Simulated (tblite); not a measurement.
A geometry optimisation, step by step.

Compound: C₆H₁₃PSi₂.
Atom-mapped SMILES: `[CH2:1]=[CH:2][CH2:3][C:4]#[C:5][SiH2:6][PH:7][SiH2:8][CH3:9]` (hydrogens: H10, H11 on C1; H12 on C2; H13, H14 on C3; H15, H16 on Si6; H17 on P7; H18, H19 on Si8; H20, H21, H22 on C9)

Computed with GFN2-xTB (tblite), gas phase: L-BFGS steps from a force-field or distance-geometry start until the largest atomic force falls under 0.01 eV/Å. 9 of its 153 geometries are shown.

Step 0: E = -689.1644 eV, largest atomic force 1.842 eV/Å
```
atom  x, y, z in Å  |  force x, y, z in eV/Å
C1      3.990    1.188   -0.614   -0.501   0.606  -0.334
C2      4.445    0.091   -0.042    0.958   0.539  -0.384
C3      3.604   -1.036    0.425   -0.792  -0.138   0.912
C4      2.168   -0.802    0.162    0.620  -0.349   0.040
C5      0.992   -0.608   -0.040    0.948  -0.148   0.163
Si6    -0.765   -0.326   -0.397   -0.181   0.809  -0.535
P7     -1.956   -0.311    1.446    0.042  -0.492   1.775
Si8    -3.957    0.446    0.850    0.135   0.176   0.140
C9     -4.164   -0.084   -0.956   -0.258  -0.442  -0.144
H10     2.907    1.344   -0.791    1.007  -0.030   0.079
H11     4.695    1.971   -0.919   -0.599  -0.316   0.117
H12     5.541    0.045    0.100   -0.709  -0.417   0.093
H13     3.724   -1.082    1.539   -0.092  -0.173  -0.576
H14     3.945   -2.005    0.019   -0.233   0.349   0.024
H15    -0.997    0.960   -1.102    0.280  -0.054  -0.038
H16    -1.258   -1.370   -1.301    0.033  -0.218   0.125
H17    -1.392    0.547    2.484   -0.511  -0.446  -1.389
H18    -3.933    1.894    0.994   -0.222   0.255   0.034
H19    -5.002   -0.219    1.624    0.042   0.075   0.202
H20    -3.132   -0.176   -1.349   -1.140   0.076  -0.322
H21    -4.789    0.630   -1.525    0.603  -0.486   0.168
H22    -4.677   -1.078   -0.991    0.570   0.823  -0.151
```

Step 19: E = -689.7879 eV, largest atomic force 0.135 eV/Å
```
atom  x, y, z in Å  |  force x, y, z in eV/Å
C1      4.007    1.210   -0.627    0.032   0.018   0.012
C2      4.460    0.121   -0.036    0.002  -0.031   0.027
C3      3.603   -1.007    0.472   -0.039   0.010   0.019
C4      2.192   -0.795    0.228   -0.041   0.004   0.050
C5      1.022   -0.579    0.032    0.102  -0.084  -0.030
Si6    -0.756   -0.335   -0.366    0.029  -0.043   0.077
P7     -1.965   -0.531    1.510   -0.086  -0.045  -0.002
Si8    -3.898    0.397    0.853   -0.012   0.017  -0.001
C9     -4.224   -0.079   -0.965   -0.046  -0.001  -0.001
H10     2.952    1.369   -0.789    0.095  -0.002  -0.005
H11     4.682    1.979   -0.963   -0.057   0.017  -0.017
H12     5.523   -0.021    0.123   -0.030  -0.008  -0.003
H13     3.760   -1.127    1.553    0.038  -0.012  -0.090
H14     3.907   -1.941   -0.018    0.020   0.043   0.059
H15    -0.872    0.993   -0.988   -0.037  -0.012  -0.072
H16    -1.203   -1.429   -1.244    0.051   0.092  -0.011
H17    -1.489    0.608    2.115    0.058   0.050   0.040
H18    -3.886    1.863    0.999    0.042  -0.060  -0.045
H19    -4.943   -0.125    1.746    0.047   0.004  -0.071
H20    -3.310   -0.134   -1.552   -0.039   0.041   0.040
H21    -4.876    0.638   -1.452   -0.095  -0.032   0.036
H22    -4.697   -1.057   -1.018   -0.033   0.034  -0.012
```

Step 38: E = -689.8277 eV, largest atomic force 0.111 eV/Å
```
atom  x, y, z in Å  |  force x, y, z in eV/Å
C1      4.052    1.214   -0.619   -0.002  -0.014  -0.039
C2      4.506    0.132   -0.018   -0.018  -0.001   0.021
C3      3.660   -0.998    0.506   -0.049  -0.003   0.032
C4      2.237   -0.807    0.288   -0.029   0.011  -0.059
C5      1.063   -0.627    0.067    0.108  -0.020  -0.019
Si6    -0.713   -0.362   -0.363    0.068  -0.049   0.011
P7     -1.974   -0.576    1.477   -0.037   0.008  -0.023
Si8    -3.884    0.393    0.810    0.001   0.057   0.063
C9     -4.378   -0.061   -0.966   -0.033  -0.029  -0.037
H10     2.998    1.366   -0.788    0.020  -0.003   0.015
H11     4.716    1.983   -0.976   -0.014  -0.008   0.023
H12     5.570   -0.004    0.140   -0.030  -0.015   0.005
H13     3.853   -1.121    1.580   -0.040   0.036  -0.022
H14     3.976   -1.931    0.020   -0.054   0.040  -0.006
H15    -0.834    0.958   -1.002    0.020   0.010   0.001
H16    -1.158   -1.413   -1.292    0.034   0.025   0.019
H17    -1.496    0.554    2.107    0.012  -0.028   0.002
H18    -3.788    1.859    0.899    0.018  -0.012   0.015
H19    -4.930   -0.073    1.728    0.026   0.020   0.030
H20    -3.557    0.020   -1.673    0.002   0.026   0.020
H21    -5.176    0.594   -1.300   -0.023   0.001  -0.039
H22    -4.754   -1.078   -1.012    0.020  -0.052  -0.012
```

Step 57: E = -689.8487 eV, largest atomic force 0.096 eV/Å
```
atom  x, y, z in Å  |  force x, y, z in eV/Å
C1      4.082    1.211   -0.614   -0.010  -0.001  -0.006
C2      4.525    0.134    0.003   -0.025  -0.008   0.040
C3      3.663   -0.981    0.529   -0.070  -0.042   0.031
C4      2.249   -0.810    0.258   -0.069   0.051  -0.004
C5      1.073   -0.649    0.034    0.082   0.013  -0.013
Si6    -0.693   -0.370   -0.424    0.066  -0.068  -0.013
P7     -2.018   -0.650    1.359   -0.017  -0.013   0.070
Si8    -3.891    0.446    0.805    0.010   0.050   0.038
C9     -4.459   -0.068   -0.932    0.011  -0.006  -0.049
H10     3.030    1.359   -0.794   -0.017   0.010  -0.006
H11     4.746    1.982   -0.964    0.023  -0.008  -0.003
H12     5.583   -0.011    0.182    0.003   0.015  -0.009
H13     3.807   -1.063    1.614    0.015   0.007  -0.025
H14     3.996   -1.927    0.087   -0.008  -0.002   0.001
H15    -0.779    0.967   -1.026   -0.016   0.052  -0.019
H16    -1.089   -1.403   -1.391   -0.022   0.023  -0.010
H17    -1.502    0.390    2.105    0.026  -0.020  -0.011
H18    -3.716    1.908    0.830    0.013  -0.038   0.005
H19    -4.888    0.074    1.819    0.026   0.015  -0.030
H20    -3.704    0.171   -1.678   -0.050  -0.019   0.005
H21    -5.376    0.446   -1.207    0.022  -0.027   0.012
H22    -4.648   -1.137   -0.982    0.010   0.016  -0.004
```

Step 76: E = -689.8641 eV, largest atomic force 0.060 eV/Å
```
atom  x, y, z in Å  |  force x, y, z in eV/Å
C1      4.091    1.203   -0.607   -0.001  -0.012   0.005
C2      4.497    0.134    0.050    0.005  -0.007   0.013
C3      3.610   -0.958    0.581   -0.016  -0.016  -0.010
C4      2.209   -0.774    0.265    0.030   0.000  -0.002
C5      1.053   -0.618   -0.038   -0.049   0.027  -0.021
Si6    -0.709   -0.353   -0.513    0.024   0.009  -0.031
P7     -2.003   -0.745    1.271   -0.014   0.007   0.048
Si8    -3.808    0.487    0.788    0.001  -0.011   0.005
C9     -4.480   -0.098   -0.890   -0.011  -0.024   0.022
H10     3.049    1.376   -0.816   -0.028  -0.011  -0.004
H11     4.784    1.946   -0.962    0.020   0.010   0.004
H12     5.548   -0.025    0.252    0.029   0.012   0.001
H13     3.736   -1.026    1.668   -0.021   0.019  -0.008
H14     3.938   -1.916    0.158    0.015  -0.012   0.006
H15    -0.833    1.019   -1.034    0.011  -0.012  -0.003
H16    -1.096   -1.331   -1.538    0.000   0.019   0.002
H17    -1.410    0.198    2.085   -0.020  -0.005  -0.005
H18    -3.539    1.933    0.742    0.015  -0.020  -0.017
H19    -4.786    0.236    1.853    0.015  -0.006   0.012
H20    -3.873    0.263   -1.715    0.015   0.016  -0.015
H21    -5.495    0.253   -1.043   -0.015   0.015  -0.016
H22    -4.492   -1.184   -0.943   -0.006   0.003   0.011
```

Step 95: E = -689.8672 eV, largest atomic force 0.043 eV/Å
```
atom  x, y, z in Å  |  force x, y, z in eV/Å
C1      4.095    1.195   -0.604    0.009   0.001   0.010
C2      4.496    0.130    0.062   -0.005  -0.008   0.001
C3      3.598   -0.957    0.585   -0.004  -0.008   0.001
C4      2.204   -0.770    0.240    0.028  -0.004   0.005
C5      1.053   -0.598   -0.077   -0.042   0.008  -0.006
Si6    -0.713   -0.332   -0.531    0.014   0.009  -0.027
P7     -1.983   -0.762    1.264   -0.008   0.015   0.013
Si8    -3.787    0.470    0.787   -0.012  -0.007   0.000
C9     -4.489   -0.113   -0.879   -0.011  -0.002   0.010
H10     3.054    1.361   -0.829   -0.005  -0.004  -0.004
H11     4.790    1.941   -0.948    0.016   0.013  -0.012
H12     5.545   -0.024    0.281    0.001   0.005   0.003
H13     3.695   -1.004    1.676   -0.009   0.004   0.009
H14     3.934   -1.922    0.189    0.003  -0.001  -0.007
H15    -0.849    1.046   -1.036    0.012  -0.019   0.012
H16    -1.116   -1.292   -1.566    0.006   0.009  -0.001
H17    -1.405    0.187    2.083    0.002  -0.014  -0.009
H18    -3.485    1.907    0.711   -0.003   0.011  -0.004
H19    -4.747    0.255    1.876    0.004  -0.008   0.000
H20    -3.890    0.252   -1.709    0.011  -0.009  -0.012
H21    -5.504    0.245   -1.023    0.001   0.000   0.008
H22    -4.507   -1.198   -0.938   -0.007   0.009   0.009
```

Step 114: E = -689.8713 eV, largest atomic force 0.038 eV/Å
```
atom  x, y, z in Å  |  force x, y, z in eV/Å
C1      4.151    1.178   -0.603   -0.006   0.012  -0.003
C2      4.508    0.135    0.119    0.010  -0.004   0.012
C3      3.582   -0.940    0.616    0.001  -0.010   0.001
C4      2.206   -0.762    0.204    0.022  -0.004   0.004
C5      1.067   -0.601   -0.157   -0.024   0.015  -0.001
Si6    -0.690   -0.291   -0.616    0.018   0.033  -0.004
P7     -1.956   -0.802    1.162   -0.009   0.015  -0.009
Si8    -3.756    0.463    0.769   -0.014  -0.019   0.013
C9     -4.588   -0.150   -0.823   -0.016  -0.002  -0.016
H10     3.128    1.333   -0.900   -0.016   0.004  -0.004
H11     4.866    1.917   -0.921    0.013   0.001  -0.011
H12     5.540   -0.012    0.410    0.025   0.014   0.004
H13     3.621   -0.960    1.712    0.006  -0.018  -0.001
H14     3.942   -1.911    0.258   -0.017  -0.016   0.007
H15    -0.793    1.123   -1.015   -0.011  -0.007  -0.015
H16    -1.107   -1.165   -1.718    0.004  -0.006   0.007
H17    -1.366    0.109    2.014    0.007  -0.017  -0.002
H18    -3.445    1.893    0.629    0.012   0.015   0.002
H19    -4.640    0.290    1.926   -0.013   0.002   0.019
H20    -4.023    0.146   -1.703    0.008  -0.020  -0.009
H21    -5.588    0.261   -0.920    0.001  -0.008   0.004
H22    -4.670   -1.234   -0.830   -0.001   0.018   0.000
```

Step 133: E = -689.8746 eV, largest atomic force 0.024 eV/Å
```
atom  x, y, z in Å  |  force x, y, z in eV/Å
C1      4.187    1.160   -0.603    0.006   0.002   0.001
C2      4.519    0.134    0.156    0.000  -0.003   0.003
C3      3.576   -0.936    0.632   -0.011  -0.004  -0.008
C4      2.209   -0.737    0.199   -0.014   0.014   0.004
C5      1.080   -0.544   -0.179    0.005  -0.005  -0.008
Si6    -0.670   -0.234   -0.669    0.005   0.006   0.023
P7     -1.942   -0.809    1.086   -0.001   0.002  -0.010
Si8    -3.759    0.454    0.768    0.002  -0.009   0.001
C9     -4.645   -0.177   -0.788   -0.003  -0.001  -0.012
H10     3.175    1.305   -0.945    0.004   0.000  -0.001
H11     4.913    1.892   -0.911    0.003   0.009  -0.003
H12     5.540    0.001    0.492    0.006   0.001  -0.001
H13     3.600   -0.973    1.728    0.000  -0.003  -0.012
H14     3.929   -1.908    0.266   -0.005  -0.005   0.007
H15    -0.783    1.183   -1.053   -0.008  -0.005   0.004
H16    -1.067   -1.095   -1.788    0.012  -0.006  -0.001
H17    -1.345    0.062    1.974   -0.007   0.000   0.005
H18    -3.447    1.883    0.614   -0.002   0.007  -0.008
H19    -4.598    0.287    1.960    0.001   0.001   0.001
H20    -4.059    0.017   -1.684   -0.005  -0.003   0.002
H21    -5.610    0.303   -0.912    0.010   0.002   0.011
H22    -4.811   -1.249   -0.730    0.002   0.003   0.001
```

Step 152: E = -689.8757 eV, largest atomic force 0.009 eV/Å
```
atom  x, y, z in Å  |  force x, y, z in eV/Å
C1      4.230    1.153   -0.602    0.003   0.000   0.000
C2      4.538    0.133    0.176   -0.001   0.000   0.003
C3      3.578   -0.928    0.639   -0.003   0.001   0.003
C4      2.215   -0.711    0.199    0.000   0.003  -0.001
C5      1.090   -0.509   -0.184    0.004  -0.002  -0.003
Si6    -0.657   -0.212   -0.689    0.001  -0.006   0.006
P7     -1.952   -0.837    1.032    0.003  -0.002   0.001
Si8    -3.754    0.453    0.748    0.000   0.001  -0.002
C9     -4.705   -0.191   -0.764   -0.004  -0.004  -0.004
H10     3.229    1.297   -0.972    0.000   0.002   0.002
H11     4.967    1.880   -0.897    0.004   0.001  -0.004
H12     5.549    0.000    0.539    0.003  -0.003  -0.003
H13     3.594   -0.968    1.735   -0.002  -0.002   0.000
H14     3.919   -1.904    0.275   -0.001   0.004  -0.003
H15    -0.794    1.209   -1.048    0.002   0.006  -0.001
H16    -1.014   -1.063   -1.830   -0.005   0.000  -0.001
H17    -1.358    0.001    1.954   -0.001  -0.002   0.003
H18    -3.429    1.875    0.555    0.000  -0.004  -0.003
H19    -4.551    0.322    1.972   -0.007   0.002   0.001
H20    -4.154   -0.019   -1.685    0.004   0.002   0.001
H21    -5.667    0.301   -0.855   -0.001   0.002  -0.001
H22    -4.883   -1.260   -0.683    0.000   0.000   0.005
```

Problem. Summarise the path.

Solution. The energy falls by 68.63 kJ/mol from step 0 to step 152; nine tenths of that is first reached at step 24. It falls at every step. The largest force goes from 1.842 to 0.009 eV/Å. Among the bonds P7–H17 changes most, from 1.460 to 1.380 Å; the atoms move by 0.548 Å rms after alignment.

What follows is the cost of the whole relaxation. Time: 3.2 s wall. Hardware: one thread, Arm Neoverse N1 (aarch64), shared host.
